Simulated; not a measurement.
Q: Excited configurations of Fr III: one electron is placed in a higher orbital outside [Hg] 6p4. The ground configuration is [Hg] 6p5. Calculated with a radial shooting solver on a logarithmic mesh with Libxc functionals: Dirac Kohn-Sham, PBE, spin-unpolarised, spherical densities, point nucleus; open shells fill j = l - 1/2 first. Excitation = E - E(ground); binding = E(ion) - E, where the ion is the core of charge +3; n* = 3/sqrt(2 binding) in atomic units, and the quantum defect is n - n*.

| outer orbital | excitation (eV) | binding (eV) | n* | quantum defect | eigenvalue (eV) | <r> (bohr) |
|---|---|---|---|---|---|---|
| 6d3/2 | 14.271 | 15.844 | 2.780 | 3.220 | -12.429 | 3.194 |
| 6f5/2 | 23.072 | 7.042 | 4.170 | 1.830 | -5.703 | 6.836 |
| 7s1/2 | 13.805 | 16.310 | 2.740 | 4.260 | -13.681 | 3.954 |
| 7p1/2 | 17.030 | 13.085 | 3.059 | 3.941 | -10.917 | 4.608 |
| 7d3/2 | 21.805 | 8.310 | 3.839 | 3.161 | -6.966 | 6.721 |
| 7f5/2 | 25.378 | 4.737 | 5.084 | 1.916 | -3.950 | 11.29 |

Estimate the row for 5f5/2.

A: excitation (eV) 18.419; binding (eV) 11.696; n* 3.236; quantum defect 1.764; eigenvalue (eV) -7.706; <r> (bohr) 2.798. The Delta-SCF ionisation energy is 30.115 eV (NIST Atomic Spectra Database: 34 eV, semi-empirical). Self-interaction in the functional shifts the binding energies and quantum defects, so they are the method's values and not measured ones. Spin polarisation and multiplet splitting are left out, so open shells lie too high by an amount that depends on their filling.

Beside tabulated values, note that spin-unpolarised runs miss the spin-polarisation part of the exchange energy of open shells.

Run times: 9 timed runs behind this took 0.21 to 0.24 s of wall time each (median 0.22 s), on one thread (processor not recorded).
